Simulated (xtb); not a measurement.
ClIn, charge +1, doublet, geometry from GFN2-xTB (such geometries of metal compounds can be far from the true shape) (a state made from the parent by changing its charge; the spin is typed, not shown lowest).

Here is a job for xtb.
```
$ xtb mol.xyz --gfn 1 --chrg 1 --uhf 1 --etemp 10000 --json

# file mol.xyz
2

In    -0.00000000    -0.00000000    -0.64646640
Cl     0.00000000     0.00000000     1.86334432
```

**Question.** What is the computed total energy (a free energy at this electronic temperature) (GFN1-xTB (xtb))?

**Answer.** -5.3918 Eh

**Question.** Estimate the partial charges in atom order that GFN1-xTB returns for this input.

**Answer.** In1 0.74, Cl2 0.26
